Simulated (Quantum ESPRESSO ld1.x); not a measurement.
No XXVII, configuration [Xe] 4f14 5d6 6s2 (not the ground configuration). Method: Dirac Kohn-Sham, BLYP, spin-unpolarised, spherical densities, point nucleus; open shells fill j = l - 1/2 first; computed with ld1.x of Quantum ESPRESSO 7.5.

Spin-orbit splittings of the eigenvalues, e(l+1/2) - e(l-1/2), with zeta = 2 splitting/(2l+1) and mean radii in bohr:

shell	occ.	splitting (eV)	zeta (eV)	<r> j=l-1/2	<r> j=l+1/2
2p	6	6501	4334	0.03802	0.04974
3p	6	1540	1027	0.1168	0.1376
3d	10	290.5	116.2	0.1179	0.1239
4p	6	426.1	284.1	0.2654	0.3043
4d	10	75.01	30.00	0.2969	0.3077
4f	14	21.37	6.107	0.2879	0.2930
5p	6	126.3	84.21	0.5377	0.6028
5d	6	21.27	8.508	0.6293	0.6467

The calculation behind this took 0.73 s on one thread (processor not recorded).
